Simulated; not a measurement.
Coupled-cluster diagnostics for InMe2(OH) (C2H7InO).

Geometry of the singlet (PBE-D4/def2-SVP):

```xyz
11

In    0.240    0.038    0.107
C    -0.167   -1.980    0.793
H    -1.235   -2.120    1.043
H     0.460   -2.177    1.683
H     0.110   -2.695   -0.007
C    -0.823    1.541   -1.061
H    -1.031    1.142   -2.073
H    -0.221    2.466   -1.149
H    -1.787    1.777   -0.569
O     2.102    0.557    0.767
H     2.351    1.452    0.469
```

In the def2 sets In takes a core potential; there is no spin–orbit coupling. Correlated methods freeze 7 core orbitals; core or outer-core shells of In are correlated, in sets that lack core-valence functions.

Q: Estimate the CCSD(T) correlation energy, the shares of MP2 and (T), T1 and the reference's ⟨S²⟩ for: charge 0, singlet, own geometry in def2-TZVP; and the rough time on 4 threads of Arm Neoverse V2 on a shared host.

A: 
```csv
state,basis,correlation (eV),MP2 share (%),(T) share (%),T1,⟨S²⟩ (pure),wall time
"charge 0, singlet, own geometry",def2-TZVP,-25.615,93.9,3.5,0.015,0.00 (0.00),47 s
```
Customary marks for T1 are 0.02 (closed shells), 0.045 (open shells) and about 0.05 (3d metals). T1 stays under 0.02 throughout.
